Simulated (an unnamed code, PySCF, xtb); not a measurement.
Isomers of C2H6BN. All species are isolated molecules in the gas phase. One relaxed conformer stands for each flexible species; it need not be the lowest. Strings in code marks are SMILES.

Quantity: electronic energy of isomers of C2H6BN relative to `C=CBN` (C–C–B–N torsion 180°), in kcal/mol.

Level 1: frozen-core MP2/cc-pVTZ // B3LYP-D3(BJ)/def2-TZVP (unnamed code)
Level 2: B3LYP/6-31G* // B3LYP-D3(BJ)/def2-TZVP (PySCF)
Level 3: PBE/6-31G* // B3LYP-D3(BJ)/def2-TZVP (PySCF)
Level 4: GFN2-xTB (xtb)

```csv
species,level 2,level 3,level 4
`N[C@@H]1BC1`,63.8,59.7,41.4
`[H]/N=C\CB`,42.1,41.3,20.6
`[H]/B=C/NC`,73.7,71.5,43.3
`[H]/N=C(\B)C`,42.3,40.3,21.4
`C=NBC`,4.70,3.04,-5.10
```

Question: What does level 1 give for each, and how far do the other levels lie from it on average?

Answer: 
- `N[C@@H]1BC1`: 63.7
- `[H]/N=C\CB`: 46.7
- `[H]/B=C/NC`: 78.5
- `[H]/N=C(\B)C`: 48.4
- `C=NBC`: 14.1
Mean absolute difference from level 1, which has limits of its own, over these rows (drawn at random from the members that have all these levels): level 2 5.02 kcal/mol, level 3 7.12 kcal/mol, level 4 26.0 kcal/mol.
